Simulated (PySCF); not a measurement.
**Calibrating a computed proton affinity (−ΔH)**

Level of theory: ωB97X-D3(BJ)/def2-TZVP single points in PySCF, grid level 2; every species was optimised with PBE0-D3(BJ)/def2-SVP. ωB97X-D3(BJ) is ωB97X-V with D3(BJ) in place of VV10. Thermal corrections: PBE0-D3(BJ)/def2-SVP frequencies, unscaled, ideal gas at 298.15 K and 1 bar, quasi-RRHO entropy.

| molecule | computed / kJ/mol | measured / kJ/mol |
| --- | --- | --- |
| `CCC#N` (C3H5N) | 806 | 794 |
| 3-cyanopyridine, `N#Cc1cccnc1` (C6H4N2) | 886 | 877 |
| methylhydrazine, `CNN` (CH6N2) | 911 | 899 |
| `NC1CC1` (C3H7N) | 919 | 905 |
| butylamine, `CCCCN` (C4H11N) | 934 | ? |
| tert-amylamine, `CCC(C)(C)N` (C5H13N) | 952 | 938 |
| `C1CNC1` (C3H7N) | 952 | 943 |
| diethylamine, `CCNCC` (C4H11N) | 964 | 952 |

Fit a straight line to the complete rows and predict the measured value of `CCCCN` (C4H11N).

measured = -9.0 + 0.997·computed (7 points, rms 2 kJ/mol, correlation 0.999). At 934 this gives 922 kJ/mol; the measured value is 922 kJ/mol, so the fit is off by 0.

Measured values: NIST Chemistry WebBook, evaluated or the median of agreeing entries.

(butylamine) Hardware: 1 thread of Arm Neoverse V2, shared with other jobs. Command: `OMP_NUM_THREADS=1 python redox_run.py task.json out`. Structures, frequencies and single points: 11 min.
